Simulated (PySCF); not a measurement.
Start geometry of Al(SeMe2)F3 (`C[Se](C)->[Al]([F])([F])[F]`) from GFN2-xTB (Å):
```
atom  x, y, z in Å
Al1    0.5827    0.7008   -1.7611
Se2    0.4902    0.6914    0.7380
C3     0.9274   -1.1847    0.8658
C4    -1.3277    0.5181    0.8475
H5     0.5114   -1.7593    0.0543
H6     0.6561   -1.5412    1.8538
H7     2.0987   -1.2541    0.8072
H8    -1.7311   -0.1178    0.0399
H9    -1.6985    0.1132    1.8870
H10   -1.8707    1.4945    0.7760
F11    2.1089    0.6634   -2.0649
F12   -0.2700    2.1988   -1.9839
F13   -0.4470   -0.5753   -2.0373
```

Question: What comes out of this run: PBE0-D3(BJ)/def2-SVP geometry optimisation, gas phase (PySCF 2.14.0)?

Answer: 
```
atom  x, y, z in Å
Al1    0.6176    0.8744   -1.6190
Se2    0.5148    0.6104    0.8798
C3     0.8929   -1.2918    0.7543
C4    -1.4257    0.5097    0.9057
H5     0.3090   -1.7004   -0.0803
H6     0.6507   -1.7784    1.7070
H7     1.9655   -1.3828    0.5391
H8    -1.7468   -0.0820    0.0389
H9    -1.7572    0.0688    1.8538
H10   -1.7967    1.5391    0.8163
F11    2.2219    0.5471   -1.9260
F12    0.0354    2.4105   -1.8849
F13   -0.4508   -0.3768   -1.9626
```

The energy falls by 0.714 eV over 15 energy and gradient evaluations, the largest force component goes from 0.0988 to 2.3e-04 Eh/bohr, and the atoms move by 0.121 Å rms after alignment. The bond that changes most is Se2–C4 (ends: selenium bonded to Al and 2 C; carbon bonded to Se and 3 H), which lengthens by 0.114 Å. Bonds longer at the end by more than 0.005 Å: 7 of 12; shorter: 5. Among the angles that change most is F11–Al1–F13, from 123.8° to 115.4°. Among the dihedrals that turn most is C4–Se2–C3–H7, from 180° to 170°. Rotational constants go from 2003, 1060, 986.3 to 1950, 1045, 964.5 MHz. The orientation of the end geometry is arbitrary; only internal coordinates are fixed.

The run used 150 basis functions and 89 SCF cycles in all.

Whether it is a minimum is left open (no frequencies).

The PBE0-D3(BJ)/def2-SVP geometry optimisation behind this (13 atoms in its input) took 3 min of wall time on one thread of Arm Neoverse V1, with a peak memory of 0.58 GiB. The host was shared with other jobs.
